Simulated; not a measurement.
The zirconium ion Zr4+, configuration [Kr] (the NIST ground configuration). Method: Dirac Kohn-Sham, PW91, spin-unpolarised, spherical densities, point nucleus; computed with a radial shooting solver on a logarithmic mesh with Libxc functionals.

Normalised radial functions P(r) = r R(r) (large component), r in bohr:

```
   r/bohr * 3p1/2, o 4d5/2 (the largest magnitude, 1.62, reaches the edge; | marks zero, & curves that meet)
 0.003672                             &
 0.004207                             &
 0.004781                             &
 0.005477                             &
 0.006275                             o*
 0.007132                             o*
 0.008171                             o*
 0.009362                             o*
  0.01073                             o*
  0.01219                             o *
  0.01397                             o *
    0.016                             o  *
  0.01833                             o  *
  0.02083                             o   *
  0.02387                             o    *
  0.02735                             o     *
  0.03133                             o      *
  0.03561                             o       *
   0.0408                             o         *
  0.04674                             o          *
  0.05312                             |o          *
  0.06086                             |o           *
  0.06973                             |o            *
  0.07989                             |o             *
   0.0908                             | o            *
    0.104                             | o           *
   0.1192                             |  o        *
   0.1365                             |   o   *
   0.1552                             |   &
   0.1778                            *|    o
   0.2037                      *      |     o
   0.2315                *            |     o
   0.2652           *                 |      o
   0.3039      *                      |      o
   0.3482   *                         |     o
   0.3957  *                          |    o
   0.4533   *                         |   o
   0.5194      *                      | o
    0.595          *                 o|
   0.6763              *           o  |
   0.7748                  *    o     |
   0.8877                    o *      |
    1.017                  o      *   |
    1.156                o          * |
    1.324               o            *|
    1.517               o             *
    1.724                o            *
    1.976                 o           *
    2.263                   o         *
    2.593                      o      *
    2.947                        o    *
    3.377                         o   *
    3.869                           o *
    4.432                            o*
    5.037                             &
    5.771                             &
```

3p1/2: eigenvalue -369.79 eV, 1 radial node at r = 0.173 bohr, <r> = 0.455 bohr, 90 % of the charge inside 0.690 bohr. 4d5/2 (empty): eigenvalue -40.431 eV, 1 radial node at r = 0.578 bohr, <r> = 1.72 bohr, 90 % of the charge inside 2.61 bohr.

Time and hardware: the run behind this took 0.14 s of wall time on one thread (processor not recorded).
